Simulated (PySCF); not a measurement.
Ligands exchanged one at a time, B CH3-SiH3. Isolated molecules, 0 K electronic values unless said otherwise. Strings in code marks are SMILES.

Computed with PySCF 2.14.0 with PBE-D3(BJ)/def2-TZVP // PBE0-D3(BJ)/def2-TZVP. 

```json
[
 {"species": "0 of 3 CH3 replaced by SiH3 (`CB(C)C`)", "HOMO (eV)": "[?]", "S1 oscillator strength": "0.000"},
 {"species": "1 of 3 CH3 replaced by SiH3", "HOMO (eV)": "-6.40", "S1 oscillator strength": "0.007"},
 {"species": "2 of 3 CH3 replaced by SiH3 (`[SiH3]B([SiH3])C`)", "HOMO (eV)": "[?]", "S1 oscillator strength": "0.000"},
 {"species": "3 of 3 CH3 replaced by SiH3 (`[SiH3]B([SiH3])[SiH3]`)", "HOMO (eV)": "-6.84", "S1 oscillator strength": "0.000"}
]
```

Task: Complete the blanks.

Result: 
- 0 of 3 CH3 replaced by SiH3 (`CB(C)C`), HOMO (eV): -7.10
- 2 of 3 CH3 replaced by SiH3 (`[SiH3]B([SiH3])C`), HOMO (eV): -6.31
